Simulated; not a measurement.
Neutral palladium, configuration [Kr] 4d10.

Method: scalar-relativistic Kohn-Sham, SCAN, spin-polarised, spherical densities, finite nucleus; meta-GGA in the generalised Kohn-Sham scheme; Fermi nuclear charge, rms radius 4.5318 fm; computed with a radial shooting solver on a logarithmic mesh with Libxc functionals.

Energy parts (eV):
part                       energy
total                 -137332.055
kinetic                142448.017
electron-nucleus      -331853.218
Hartree                 56014.005
exchange-correlation    -3940.859

Orbitals (lengths in bohr, moments of r in powers of bohr; <r^-3> diverges for s and p1/2; r(max) is where P^2 peaks):
orbital  occ.  eigenvalue (eV)   r(max)  <r^-3>
1s          2        -24213.83  0.02066       -
2s          2        -3549.890   0.1167       -
2p          6        -3179.172  0.09344    3505
3s          2        -645.8889   0.3412       -
3p          6        -522.8719   0.3347   620.3
3d         10        -328.4359   0.2829   84.06
4s          2         -87.8430   0.8544       -
4p          6         -52.7794   0.9124   96.81
4d         10          -4.0632    1.096   6.783

The highest occupied level is 4d at -4.063 eV. Summed over all electrons, <r^2> = 44.51 bohr^2, which gives a Langevin (diamagnetic) susceptibility term of -35.3 x 10^-6 cm^3/mol. For comparison, the ionisation energy in NIST's Atomic Spectra Database is 8.337 eV (measured). In exact Kohn-Sham theory the highest level is minus the ionisation energy, but local and semilocal functionals leave it too shallow, through self-interaction and a potential that decays too fast; potentials with the right tail come closer. The electron density at the nucleus is 1.359e+05 e/bohr^3 (large components only).

The run behind this took 0.2 s of wall time on one thread (processor not recorded).
